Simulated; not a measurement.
Basis sets compared for the cluster Ge2C3. Charge 0, multiplicity 1. Geometry PBE-D4/def2-SVP. The program on 4 threads of Arm Neoverse V2 on a shared host; times are rough, and most runs start from earlier orbitals.

Cartesian coordinates in Å:
```
Ge 2.365 -0.731 1.857
Ge -2.384 0.726 -1.835
C -0.992 0.302 -0.789
C 0.007 0.002 -0.008
C 1.003 -0.299 0.776
```

The structure comes from a short search, and lower isomers may exist.

Binding counts from free atoms (Ge triplet, C triplet) in the same basis, without a counterpoise term.

```tsv
level	functions	energy (Eh)	HOMO (eV)	LUMO (eV)	binding per atom (eV)	wall time
PBE-D4/def2-SVP	106	-4266.8429	-5.54	-3.70	4.94	0.65 s
PBE-D4/def2-TZVP	189	-4267.4869	-5.54	-3.71	4.87	1.4 s
r2SCAN-D4/def2-TZVP	189	-4268.1524	-5.74	-3.75	4.61	2.9 s
PBE0-D4/def2-SVP	106	-4266.9259	-6.24	-3.14	4.65	1.1 s
PBE0-D4/def2-TZVP	189	-4267.5686	-6.22	-3.14	4.58	3 s
```

Question: Estimate the rows for PBE-D4/def2-TZVPD, r2SCAN-D4/def2-TZVPD, PBE0-D4/def2-TZVPD.

Answer: 
```tsv
level	functions	energy (Eh)	HOMO (eV)	LUMO (eV)	binding per atom (eV)	wall time
PBE-D4/def2-TZVPD	219	-4267.4878	-5.55	-3.73	4.87	2.1 s
r2SCAN-D4/def2-TZVPD	219	-4268.1532	-5.74	-3.76	4.61	4.5 s
PBE0-D4/def2-TZVPD	219	-4267.5694	-6.23	-3.16	4.58	3.3 s
```
